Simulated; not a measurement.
Q: These are the eigenvalues of the occupied orbitals of an atom or ion with whole-number occupations (eV). All-electron calculation, scalar-relativistic Kohn-Sham, r2SCAN, spin-polarised, spherical densities, finite nucleus; meta-GGA in the generalised Kohn-Sham scheme; Fermi nuclear charge, rms radius of each element as measured or else 0.836 A^(1/3) + 0.57 fm. Program: a radial shooting solver on a logarithmic mesh with Libxc functionals.

1s up: -107163.8
1s down: -107163.6
2s up: -19859.55
2s down: -19859.53
2p up: -16690.86
2p down: -16690.78
3s up: -5003.751
3s down: -5003.708
3p up: -4112.898
3p down: -4112.840
3d up: -3296.576
3d down: -3296.513
4s up: -1288.806
4s down: -1288.689
4p up: -996.2752
4p down: -996.1599
4d up: -686.1944
4d down: -686.0627
4f up: -353.1753
4f down: -353.0311
5s up: -315.8709
5s down: -315.5532
5p up: -227.5775
5p down: -227.3618
5d up: -130.3124
5d down: -129.9666
6s up: -88.4262
6s down: -86.0931
6p up: -65.6183
6p down: -62.9952

Which element is it, and in what charge state? The configuration may be excited. Open shells, if any, are filled with parallel spins first.

A: Z = 89, actinium, charge +5: Ac5+ in [Hg] 6p4. The list shows which subshells hold electrons but not how many an open one holds; the 1s level, -3938.2 hartree, gives Z - s = 88.7 by -(Z - s)^2/2, which with screening and relativity narrows Z to a few neighbours, and the depths of the outer levels then fix element, charge and occupations together.

The run behind this took 0.28 s on one thread (processor not recorded).
